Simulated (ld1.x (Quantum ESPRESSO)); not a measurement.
# Logarithmic derivatives: Er, ultrasoft

ld1.x (Quantum ESPRESSO) 7.5 input, shortened:

```
&input
   title='Er', zed=68., rel=1, dft='PBE', iswitch=3,
   config='[Xe] 4f12 5d0 6s0.5 6p0'
 /
 &inputp
   pseudotype=3, tm=.true., lloc=-1, rcloc=2.80,
   nlcc=.true.,
   which_augfun='PSQ', rmatch_augfun_nc=.true.
 /
8
5S  1  0   2.00   0.00  1.85  2.55  0.0
6S  2  0   0.50   0.00  1.85  2.55  0.0
5P  2  1   6.00   0.00  1.95  2.45  0.0
6P  3  1   0.00   0.00  1.95  2.45  0.0
5D  3  2   0.00   0.00  2.45  3.25  0.0
5D  3  2   0.00   0.68  2.45  3.25  0.0
4F  4  3  12.00   0.00  1.15  1.35  0.0
4F  4  3   0.00   0.55  1.15  1.35  0.0
 &test
   configts(1)='4f12 5s2 5p6 5d0 6s0.5 6p0'
 /
```

The phase is arctan(r·u′/u) with u = r·R(r), unwrapped; energies in Ry, scanned from -7 to 5 Ry. A pole is an energy at which the radial function vanishes at the test radius. The pseudo phase is shifted by a multiple of π to meet the all-electron one at the reference energy, and phase errors are pseudo minus all-electron; the curves can meet again beyond the range given. Levels narrower than the energy grid can be missing from the lists of poles. n/a: not evaluated, since a narrow level or a reset projector energy made the automatic matching unsafe.

| channel | radius (bohr) | reference energy (Ry) | poles, all-electron | poles, pseudo | unbroken range about the reference energy with phases within 0.05 rad | phase error 1 Ry above the reference energy (rad) |
| --- | --- | --- | --- | --- | --- | --- |
| s | 3.53 | -0.88 | -4.56, 0.18 | -4.56, 0.15, 3.57 | below 1.2 | -0.005 |
| p | 3.53 | -0.58 | -2.68, 1.14 | -2.68, 1.11 | below 2.4 | -0.002 |
| d | 3.53 | -0.73 | -0.41, 2.94 | -0.42, 2.48 | below 2.4 | -0.002 |
| f | 3.53 | -0.99 | 1.74 | 1.74 | n/a | n/a |

Phases in the d channel:

| E (Ry) | all-electron | pseudo |
| --- | --- | --- |
| -7.00 | 1.458 | 1.458 |
| -6.74 | 1.456 | 1.455 |
| -6.48 | 1.453 | 1.453 |
| -6.22 | 1.450 | 1.450 |
| -5.96 | 1.448 | 1.447 |
| -5.70 | 1.444 | 1.444 |
| -5.44 | 1.441 | 1.440 |
| -5.18 | 1.437 | 1.436 |
| -4.92 | 1.433 | 1.432 |
| -4.66 | 1.429 | 1.428 |
| -4.40 | 1.424 | 1.423 |
| -4.14 | 1.418 | 1.417 |
| -3.88 | 1.412 | 1.411 |
| -3.62 | 1.405 | 1.404 |
| -3.36 | 1.397 | 1.395 |
| -3.10 | 1.388 | 1.386 |
| -2.84 | 1.376 | 1.374 |
| -2.58 | 1.363 | 1.361 |
| -2.32 | 1.345 | 1.343 |
| -2.06 | 1.323 | 1.320 |
| -1.80 | 1.291 | 1.288 |
| -1.54 | 1.240 | 1.237 |
| -1.28 | 1.143 | 1.139 |
| -1.02 | 0.843 | 0.838 |
| -0.76 | -0.797 | -0.797 |
| -0.50 | -1.499 | -1.500 |
| -0.24 | -1.669 | -1.671 |
| 0.02 | -1.774 | -1.776 |
| 0.28 | -1.886 | -1.887 |
| 0.54 | -2.062 | -2.063 |
| 0.80 | -2.470 | -2.471 |
| 1.06 | -3.442 | -3.472 |
| 1.32 | -4.143 | -4.180 |
| 1.58 | -4.401 | -4.436 |
| 1.84 | -4.521 | -4.558 |
| 2.10 | -4.592 | -4.633 |
| 2.36 | -4.640 | -4.689 |
| 2.62 | -4.676 | -4.737 |
| 2.88 | -4.706 | -4.785 |
| 3.14 | -4.732 | -4.842 |
| 3.40 | -4.757 | -4.921 |
| 3.66 | -4.783 | -5.061 |
| 3.92 | -4.812 | -5.405 |
| 4.18 | -4.846 | -6.437 |
| 4.44 | -4.892 | -7.246 |
| 4.70 | -4.961 | -7.502 |
| 4.96 | -5.087 | -7.612 |

The calculation behind this needed 1.9 s of wall time on one thread (processor not recorded).
